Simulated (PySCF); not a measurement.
Isomers of C7H16P2, mass 162.073 u with the commonest isotopes. Level of theory: PBE0/pcSseg-1 in PySCF (dipole) on a GFN2-xTB geometry, gas phase. One conformer each, none proved a minimum here; rigid rotors.

Question: Order these by dipole moment, smallest first.
A. `[CH3:1][CH2:2][CH2:3][P:4]1[CH2:5][CH2:6][PH:7][CH2:8][CH2:9]1` with C1–C2–C3–P4 -177°, C2–C3–P4–C5 -175°, C3–P4–C5–C6 175°, P4–C5–C6–P7 -10°, C5–C6–P7–C8 -61°, C6–P7–C8–C9 76°
B. `[CH2:1]=[CH:2][CH2:3][P:4]([CH2:5][CH3:6])[CH2:7][CH2:8][PH2:9]` with C1–C2–C3–P4 113°, C2–C3–P4–C5 -173°, C3–P4–C5–C6 -81°, C3–P4–C7–C8 177°, P4–C7–C8–P9 -179°
C. `[CH2:1]=[CH:2][CH2:3][P:4]([CH3:5])[CH2:6][P:7]([CH3:8])[CH3:9]` with C1–C2–C3–P4 111°, C2–C3–P4–C5 -173°, C3–P4–C6–P7 -175°, P4–C6–P7–C8 -174°
D. `[CH2:1]=[C:2]([CH3:3])[P:4]([CH2:5][CH3:6])[CH2:7][CH2:8][PH2:9]` with C1–C2–P4–C5 -149°, C2–P4–C5–C6 178°, C2–P4–C7–C8 -69°, P4–C7–C8–P9 179°, C7–C8–P9–H 73° and 166°

Answer: D (0.85 D), C (1.24 D), B (1.77 D), A (2.24 D).

Question: Order these by radius of gyration √(Σ m r²/M), largest first.
A. `[CH2:1]=[P:2]1([CH3:3])[CH2:4][CH2:5][P:6]([CH3:7])[CH2:8][CH2:9]1` with C1–P2–C4–C5 72°, P2–C4–C5–P6 83°, C4–C5–P6–C7 -147°, C5–P6–C8–C9 -29°
B. `[CH2:1]=[CH:2][CH2:3][P:4]([CH2:5][PH2:6])[CH2:7][CH2:8][CH3:9]` with C1–C2–C3–P4 -114°, C2–C3–P4–C5 178°, C3–P4–C5–P6 74°, P4–C5–P6–H 161° and 68°, C3–P4–C7–C8 -178°
C. `[CH2:1]=[CH:2][CH2:3][P:4]([CH2:5][CH3:6])[CH2:7][CH2:8][PH2:9]` with C1–C2–C3–P4 113°, C2–C3–P4–C5 -173°, C3–P4–C5–C6 -81°, C3–P4–C7–C8 177°, P4–C7–C8–P9 -179°
D. `[CH2:1]=[C:2]([CH3:3])[P:4]([CH2:5][CH3:6])[CH2:7][CH2:8][PH2:9]` with C1–C2–P4–C5 -149°, C2–P4–C5–C6 178°, C2–P4–C7–C8 -69°, P4–C7–C8–P9 179°, C7–C8–P9–H 73° and 166°
E. `[CH3:1][CH2:2][CH2:3][P:4]1[CH2:5][CH2:6][PH:7][CH2:8][CH2:9]1` with C1–C2–C3–P4 -177°, C2–C3–P4–C5 -175°, C3–P4–C5–C6 175°, P4–C5–C6–P7 -10°, C5–C6–P7–C8 -61°, C6–P7–C8–C9 76°

Answer: C (2.689 Å), D (2.559 Å), B (2.530 Å), E (2.462 Å), A (2.166 Å).

Question: Order these by rotational constant A, largest first.
A. `[CH2:1]=[CH:2][CH2:3][P:4]([CH2:5][PH2:6])[CH2:7][CH2:8][CH3:9]` with C1–C2–C3–P4 -114°, C2–C3–P4–C5 178°, C3–P4–C5–P6 74°, P4–C5–P6–H 161° and 68°, C3–P4–C7–C8 -178°
B. `[CH2:1]=[CH:2][CH2:3][P:4]([CH2:5][CH3:6])[CH2:7][CH2:8][PH2:9]` with C1–C2–C3–P4 113°, C2–C3–P4–C5 -173°, C3–P4–C5–C6 -81°, C3–P4–C7–C8 177°, P4–C7–C8–P9 -179°
C. `[CH2:1]=[C:2]([CH3:3])[P:4]([CH2:5][CH3:6])[CH2:7][CH2:8][PH2:9]` with C1–C2–P4–C5 -149°, C2–P4–C5–C6 178°, C2–P4–C7–C8 -69°, P4–C7–C8–P9 179°, C7–C8–P9–H 73° and 166°
D. `[CH3:1][CH2:2][CH2:3][P:4]1[CH2:5][CH2:6][PH:7][CH2:8][CH2:9]1` with C1–C2–C3–P4 -177°, C2–C3–P4–C5 -175°, C3–P4–C5–C6 175°, P4–C5–C6–P7 -10°, C5–C6–P7–C8 -61°, C6–P7–C8–C9 76°
E. `[CH2:1]=[CH:2][CH2:3][P:4]([CH3:5])[CH2:6][P:7]([CH3:8])[CH3:9]` with C1–C2–C3–P4 111°, C2–C3–P4–C5 -173°, C3–P4–C6–P7 -175°, P4–C6–P7–C8 -174°
F. `[CH2:1]=[P:2]1([CH3:3])[CH2:4][CH2:5][P:6]([CH3:7])[CH2:8][CH2:9]1` with C1–P2–C4–C5 72°, P2–C4–C5–P6 83°, C4–C5–P6–C7 -147°, C5–P6–C8–C9 -29°

Answer: D (2752 MHz), F (1994 MHz), E (1558 MHz), C (1296 MHz), B (1170 MHz), A (1075 MHz).

| SMILES | point group | Ia (u·Å²) | Ib (u·Å²) | Ic (u·Å²) | κ | μa (D) | μb (D) | μc (D) |
| --- | --- | --- | --- | --- | --- | --- | --- | --- |
| CCCP1CCPCC1 | C1 | 183.64 | 849.60 | 932.05 | -0.95 | 0.53 | 0.19 | 2.16 |
| C=CCP(CC)CCP | C1 | 432.03 | 777.87 | 1133.39 | -0.44 | 1.30 | 0.09 | 1.20 |
| C=CCP(C)CP(C)C | C1 | 324.38 | 747.97 | 894.72 | -0.78 | 0.32 | 0.88 | 0.81 |
| C=CCP(CP)CCC | C1 | 470.14 | 620.33 | 983.58 | 0.07 | 0.57 | 1.03 | 1.28 |
| C=P1(C)CCP(C)CC1 | C1 | 253.40 | 618.48 | 648.98 | -0.94 | 0.26 | 2.13 | 0.68 |
| C=C(C)P(CC)CCP | C1 | 389.83 | 752.02 | 980.60 | -0.60 | 0.76 | 0.11 | 0.36 |

Timing: 6 timed runs behind this (PBE0/pcSseg-1 NMR shielding; inputs of 25 atoms) took 71 s to 3.1 min of wall time each (median 79 s), on one thread of various Arm Neoverse and Intel Xeon processors (where recorded). Some hosts were shared with other jobs.
